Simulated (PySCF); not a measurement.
PySCF input:

```python
from pyscf import gto, scf, dft

mol = gto.M(
    atom='''
    C    -0.70135988    0.09443554    0.00755393
    N     0.53274901   -0.32205473   -0.03424666
    H    -0.76010881    1.24268472    0.13805788
    H     1.23902506    0.44508517    0.05634518
    ''',
    basis='def2-tzvpd',
    charge=-1,
    spin=0,
    verbose=4,
)

mf = dft.RKS(mol, xc='mn15').density_fit(auxbasis='def2-universal-jkfit')
mf.grids.level = 4
mf.conv_tol = 1e-9
mf.max_cycle = 100
mf.max_memory = 1500
mf.kernel()
if not mf.converged:
    mf = mf.newton()
    mf.kernel(mf.make_rdm1())
mf.analyze()
```

**Question.** Which total energy does the run end on?

**Answer.** -93.89180 Eh (MN15/def2-TZVPD).
